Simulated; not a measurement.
Bh0.5+, 106.5 electrons, occupied as [Rn] 5f14 6d3.5 7s2 7p1 (fractional occupations, a model configuration). All-electron calculation, Dirac Kohn-Sham, BLYP, spin-unpolarised, spherical densities, point nucleus; open shells are shared between the two j in proportion to 2j + 1. Program: a radial shooting solver on a logarithmic mesh with Libxc functionals.

Normalised radial functions P(r) = r R(r) (large component), r in bohr:

r	7s1/2	7p3/2
0.0005508	0.0325	0.0002
0.0007646	0.0386	0.0004
0.001061	0.0452	0.0007
0.001473	0.0519	0.0013
0.002045	0.0580	0.0024
0.002839	0.0620	0.0041
0.003941	0.0619	0.0071
0.005471	0.0547	0.0120
0.007595	0.0372	0.0194
0.01046	0.0082	0.0295
0.01452	-0.0320	0.0422
0.02016	-0.0721	0.0537
0.02798	-0.0895	0.0560
0.03884	-0.0566	0.0376
0.05392	0.0314	-0.0077
0.07485	0.1165	-0.0615
0.1039	0.0890	-0.0716
0.1442	-0.0739	0.0027
0.1986	-0.1688	0.0958
0.2758	0.0072	0.0658
0.3828	0.2312	-0.0931
0.5314	0.0650	-0.1369
0.7377	-0.3051	0.0581
1.024	-0.2669	0.2410
1.422	0.2256	0.1489
1.973	0.6550	-0.1680
2.74	0.6725	-0.4613
3.773	0.4073	-0.5426
5.237	0.1453	-0.4107
7.27	0.0277	-0.2005
10.09	0.0023	-0.0582
14.01	0.0001	-0.0087

7s1/2: eigenvalue -12.748 eV, 6 radial nodes at r = 0.0112, 0.0487, 0.126, 0.273, 0.561, 1.24 bohr, <r> = 2.69 bohr, 90 % of the charge inside 3.90 bohr. 7p3/2: eigenvalue -4.449 eV, 5 radial nodes at r = 0.0515, 0.143, 0.319, 0.683, 1.68 bohr, <r> = 4.28 bohr, 90 % of the charge inside 6.36 bohr.

Run time: the run behind this took 0.24 s (wall time) on one thread (processor not recorded).
